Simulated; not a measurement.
The gradient vanishes at this geometry of ZrH3 (point group D3h).

```xyz
4

Zr     0.0000     0.0000     0.0000
H     -0.9318     0.0000     1.6139
H     -0.9318     0.0000    -1.6139
H      1.8636     0.0000     0.0000
```
Charge 0, spin multiplicity 2.

Question: A frequency calculation with PBE-D3(BJ)/def2-TZVP with def2 ECPs, unrestricted follows. What does it show?

Answer: First-order saddle, 240i cm⁻¹. Vibrational wavenumbers (cm⁻¹): 240i, 710, 710, 1611, 1611, 1634. The lowest imaginary mode moves mainly H2, H3, H4. Stepping along it and relaxing lowers the energy by 0.52 kcal/mol: the bonds are kept, in a shape that is pyramidal, angles summing to 347° (that point against this one: another conformation or arrangement), and the point group is then C3v (minimum). The finite-difference Hessian keeps the D3 coordination weights fixed. At the final point <S²> = 0.75. Spin–orbit coupling is left out, which matters for heavy atoms. The multiplicity was held at 2; other spin states were not compared, and one may lie lower.
